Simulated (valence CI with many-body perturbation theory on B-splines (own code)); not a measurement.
**Rn23+: calculated level list**

Level of theory: configuration interaction combined with many-body perturbation theory (CI+MBPT): three valence electrons over a frozen Dirac-Fock core [Kr] 4d10 4f14, a basis of 11 s, 11 p, 10 d, 8 f, 5 g, 2 h functions for each j, with the one-electron correlation potential Σ1 (screened to all orders), the two-electron term Σ2, the three-electron term Σ3, Breit, model QED; selected single and double excitations, second order for the rest, scaled by the run's own slope (own B-spline code, finite nucleus).

No measured spectrum was set against this ion. As an estimate, levels hold to about 250 cm⁻¹ or 0.2 % of their energy and the worst to 1 %, as in measured heavy ions of charge 2 to 7. The list stops below the first excitations out of the core.

Levels 1 to 5 of 5, with energies above the lowest level, (5s^2 5p1/2) J=1/2. "Leading %" is the weight of the configuration and term that name the level; weights of strongly mixed levels are sums over their largest components and can fall short. In the jj column 3d3/2^4 stands for four electrons in 3d with j = 3/2. Lifetimes count E1, E2, E3, M1 and M2 decay at the calculated energies, and are blank where another channel may lead or the interval is too uncertain; long ones can be off by a factor of two.

```tsv
No.	Configuration	Term	J	E (eV)	Leading %	Second component	Lifetime	Leading jj
1	5s²5p	²P°	1/2	0.000	100			5s^2 5p1/2 (100 %)
2	5s²5p	²P°	3/2	43.719	99		2.35 μs	5s^2 5p3/2 (99 %)
3	5s5p²	⁴P	1/2	54.213	59	28 % 5s5p² ²S	68.9 ps	5s 5p1/2^2 (97 %)
4	5s5p²	⁴P	3/2	91.247	92	6 % 5s5p² ²D	449 ps	5s 5p1/2 5p3/2 (99 %)
5	5s5p²	²D	5/2	95.643	57	42 % 5s5p² ⁴P	144 ps	5s 5p1/2 5p3/2 (98 %)
```

The ionisation energy to 5s² ¹S0 of the next ion comes out as 662.47 eV (NIST: 680 ± 30 eV (theoretical)). All 5 levels together are meant to be complete up to 98.314 eV.

The run behind this took 1.8 min of wall time on one thread of Arm Neoverse V1. The host was shared with other jobs.
